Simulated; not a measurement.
At LXXII, configuration [Ne] 3s2 3p2. Calculated with a radial shooting solver on a logarithmic mesh with Libxc functionals: non-relativistic Kohn-Sham, PBE, spin-polarised, spherical densities, point nucleus; open shells are filled with parallel spins first (spin-orbit coupling, left out, can overturn this in heavy ions); relativity is left out, which matters for an element this heavy.

Normalised radial functions P(r) = r R(r), r in bohr:

```
   r/bohr * 2p up (the largest magnitude, 3.92, reaches the edge; | marks zero)
 0.001406 *
 0.001759 |*
 0.002183 |*
 0.002709 |*
 0.003362 | *
 0.004173 |  *
 0.005179 |   *
 0.006428 |     *
 0.007978 |       *
 0.009901 |          *
  0.01239 |               *
  0.01537 |                     *
  0.01908 |                            *
  0.02368 |                                   *
  0.02939 |                                           *
  0.03648 |                                                  *
  0.04527 |                                                      *
  0.05618 |                                                     *
  0.06973 |                                                *
  0.08724 |                                     *
   0.1083 |                        *
   0.1344 |             *
   0.1668 |     *
    0.207 | *
   0.2569 *
   0.3188 *
   0.3957 *
   0.4911 *
```

2p up: eigenvalue -19975.8 eV, 0 radial nodes, <r> = 0.0622 bohr, 90 % of the charge inside 0.1000 bohr.

The calculation behind this needed 0.11 s of wall time on one thread (processor not recorded).
